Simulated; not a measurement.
One change: `F/C=[C](\F)[AlH2]` becomes `C/C(F)=C\F`.

PBE0-D4/def2-TZVP geometries, multiplicity 1.

```json
{"property": "HOMO–LUMO gap (B3LYP/def2-TZVPP) / eV", "`F/C=[C](\\F)[AlH2]`": "5.34"}
{"property": "ideal-gas entropy at 298 K and 1 bar (rigid rotor, harmonic PBE0-D4/def2-TZVP) / J/(mol·K)", "`F/C=[C](\\F)[AlH2]`": "329"}
{"property": "LUMO energy (ωB97M-V/def2-TZVPP) / eV", "`F/C=[C](\\F)[AlH2]`": "-0.23"}
{"property": "HOMO energy (B3LYP/def2-TZVPP) / eV", "`F/C=[C](\\F)[AlH2]`": "-7.46"}
{"property": "LUMO energy (B3LYP/def2-TZVPP) / eV", "`F/C=[C](\\F)[AlH2]`": "-2.12"}
{"property": "HOMO energy (PBE/def2-TZVPP) / eV", "`F/C=[C](\\F)[AlH2]`": "-6.43"}
```

Q: Give the same properties after the change, and the shifts. (An estimate is asked.)

A: Computed: 
```tsv
property	`C/C(F)=C\F`	shift
HOMO–LUMO gap (B3LYP/def2-TZVPP) / eV	7.21	1.87
ideal-gas entropy at 298 K and 1 bar (rigid rotor, harmonic PBE0-D4/def2-TZVP) / J/(mol·K)	305	-24
LUMO energy (ωB97M-V/def2-TZVPP) / eV	2.71	2.94
HOMO energy (B3LYP/def2-TZVPP) / eV	-6.94	0.52
LUMO energy (B3LYP/def2-TZVPP) / eV	0.27	2.39
HOMO energy (PBE/def2-TZVPP) / eV	-5.81	0.62
```

With PBE0 the HOMO rises by 0.55 eV and the LUMO rises by 2.46 eV, so the gap widens by about 1.91 eV. PBE moves the HOMO by 0.62 eV and ωB97M-V by 0.49 eV. The zero-point energy changes by 64.4 kJ/mol with +3 modes.

B3LYP here is the variant with VWN-RPA as its local correlation; programs differ in this.

Positive LUMOs are unbound, so they and the gaps depend on the basis.

Wall times of runs on species here (8 to 9 atoms): PBE0-D4/def2-TZVPP single point (2 runs), 2.6 to 2.9 s each; B97M-V/def2-TZVPP single point (2 runs), 6.5 to 9.5 s each; wB97M-V/def2-TZVPP single point (2 runs), 8 to 11 s each; PBE0-D4/def2-TZVP relaxation (2 runs), 16 to 28 s each; PBE0-D4/def2-TZVP vibrational analysis (2 runs), 1.8 to 2 min each. They ran on 2 to 4 threads (processor not recorded). The program was a development build.
